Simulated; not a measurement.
Reactions of `CN[SiH](O)Br`.

Isolated molecules relaxed with PBE0-D4/def2-TZVP; ΔE leaves out vibrations. CBS: MP2 limit from def2 TZ/QZ plus the TZ coupled-cluster correction, frozen cores. This one scheme is used for every species. Functionals use def2-TZVPP. For Br outer-core shells are correlated without core-valence functions, which leaves a few kJ/mol of doubt a bond. Scalar relativity is left out up to krypton. Each species was taken in one conformer, which may not be the lowest.

```tsv
reaction	CCSD(T)/CBS(def2) (eV)
`CN[SiH](O)Br` + `C=CCC` → `CN[SiH](C)O` + `C=CCBr`	1.16
`CN[SiH](O)Br` + NH₃ → `CN[SiH](N)O` + HBr	0.42
`CN[SiH](O)Br` → CH₃NH₂ + `O[Si]Br`	?
`CN[SiH](O)Br` + HCl → `O[SiH](Cl)Br` + CH₃NH₂	-0.32
`CN[SiH](O)Br` + `NCC([SiH3])S` → `NC[SiH](O)Br` + `CNC([SiH3])S`	1.17
`CN[SiH](O)Br` + `N[SiH](O)S` → `CS[SiH](N)O` + `N[SiH](O)Br`	-0.28
`CN[SiH](O)Br` + `[OH][AlH2]` → `O[SiH](Br)[O][AlH2]` + CH₃NH₂	?
`CN[SiH](O)Br` + H–F → `CN[SiH](F)Br` + H₂O	?
`CN[SiH](O)Br` + `CC1=CB1` → `C[SiH](O)Br` + `CNC1=CB1`	0.36
`CN[SiH](O)Br` + `NC(O)(F)F` → `CNC(O)(F)F` + `N[SiH](O)Br`	-0.15
```

Task: Fill in the missing values. (An estimate is asked.)

Result: The calculation gave: `CN[SiH](O)Br` → CH₃NH₂ + `O[Si]Br`: +2.11 eV; `CN[SiH](O)Br` + `[OH][AlH2]` → `O[SiH](Br)[O][AlH2]` + CH₃NH₂: -0.71 eV; `CN[SiH](O)Br` + H–F → `CN[SiH](F)Br` + H₂O: -0.44 eV.

Largest T1 diagnostic: 0.012, for `[OH][AlH2]`.

Wall-clock times of runs on species here (2 to 14 atoms): PBE0-D4/def2-TZVPP single point (27 runs), 0.15 to 9.6 s each; PBE0-D4/def2-TZVP vibrational analysis (20 runs), 0.8 s to 4.2 min each. They ran on 2 to 4 threads of various AMD EPYC, Arm Neoverse and Intel Xeon processors (where recorded). Some hosts were shared, so the times are rough. The program was a development build.
